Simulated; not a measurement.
The numbers below are computed, except where a source is named.
Isoelectronic series with 53 electrons, each ion in its NIST ground configuration. Level of theory: non-relativistic Kohn-Sham, r2SCAN, spin-polarised, spherical densities, point nucleus; open shells are filled with parallel spins first (spin-orbit coupling, left out, can overturn this in heavy ions); meta-GGA in the generalised Kohn-Sham scheme (a radial shooting solver on a logarithmic mesh with Libxc functionals). Total energies (hartree) and screening constants sigma, defined by e = -(Z - sigma)^2 / (2 n^2) hartree (* marks an orbital that is empty in some or all of the ions):

ion            configuration  E (hartree)  5p down*  5p up*  5s down*  5s up*
Xe+        [Kr] 4d10 5s2 5p5  -7234.34239    48.435  48.289    46.896  46.775
Pr6+   [Kr] 4d10 4f1 5s2 5p4   -8915.7159    46.411  46.166    45.215  44.981
Gd11+      [Kr] 4d10 4f5 5s2  -10789.6741    46.005  45.863    44.886  44.748
Tm16+          [Kr] 4d10 4f7  -12857.6605    45.800  45.535    44.696  44.432
W21+           [Kr] 4d10 4f7  -15116.4125    45.288  45.059    44.176  43.950
Au26+          [Kr] 4d10 4f7  -17565.0110    44.900  44.692    43.779  43.575
Po31+          [Kr] 4d10 4f7  -20203.2246    44.595  44.401    43.464  43.275
Ac36+          [Kr] 4d10 4f7  -23030.9100    44.347  44.163    43.208  43.030
Pu41+          [Kr] 4d10 4f7  -26047.9717    44.142  43.966    42.996  42.825
Es46+          [Kr] 4d10 4f7  -29254.3427    43.969  43.799    42.816  42.652

Cost: 10 timed runs behind this took 0.14 to 0.17 s of wall time each (median 0.15 s), on one thread (processor not recorded).
